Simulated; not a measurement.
Computed with an electronic-structure code on PBE0-D4/def2-TZVP structures; ΔE is electronic, products minus reactants. CCSD(T)/CBS adds triple-zeta CCSD(T) − MP2 to the extrapolated MP2 energy (def2 sets, frozen cores). DFT in def2-TZVPP. B3LYP here is the variant with VWN-RPA as its local correlation; programs differ in this. For Ga outer-core shells are correlated without core-valence functions, which leaves a few kJ/mol of doubt a bond. Scalar relativity is left out up to krypton. Each species was taken in one conformer, which may not be the lowest.

`OB([SiH3])C(F)Cl` + `[OH][GaH][SH]` → `[SiH3][O][GaH][SH]` + `OBC(F)Cl`  (cleavage of the Si–B bond)

| level | ΔE (kcal/mol) | difference from CCSD(T)/CBS |
| --- | --- | --- |
| PBE-D4 | -26.2 | 5.9 |
| r2SCAN-D4 | -30.5 | 1.6 |
| B3LYP-D4 | -32.0 | 0.1 |
| ωB97X-V | -31.2 | 0.9 |
| B2PLYP | -33.0 | -0.9 |
| PBE | -26.1 | 6.0 |
| PBE0 | -28.6 | 3.5 |
| B3LYP | -31.9 | 0.2 |
| HF/def2-QZVPP | -39.0 | -6.9 |
| CCSD/CBS(def2) | -32.9 | -0.8 |
| CCSD(T)/CBS | -32.1 | 0 |

Largest T1 diagnostic among the species: 0.014.

From PBE to PBE0 (25 % exact exchange), in def2-TZVPP and without D4, ΔE moves by −2.5 kcal/mol. In def2-TZVPP, CCSD(T) changes the Hartree–Fock value by +6.4 kcal/mol (the triples alone add +0.8 kcal/mol) and MP2 changes it by +4.7 kcal/mol.

CCSD(T)/CBS has its own doubt, a few kJ/mol and more with outer-core shells, so smaller differences from it don't rank the levels.

Wall times of runs on species here (6 to 11 atoms): PBE-D4/def2-TZVPP single point (4 runs), 1.7 to 3.2 s each on 2 to 4 threads; CCSD(T)/def2-TZVPP single point (4 runs), 11 s to 4.5 min each on 2 to 4 threads, plus one NVIDIA H100 GPU for one of the runs. They ran on various AMD EPYC and Arm Neoverse processors (where recorded). Some hosts and some GPUs were shared, so the times are rough. The program was a development build.
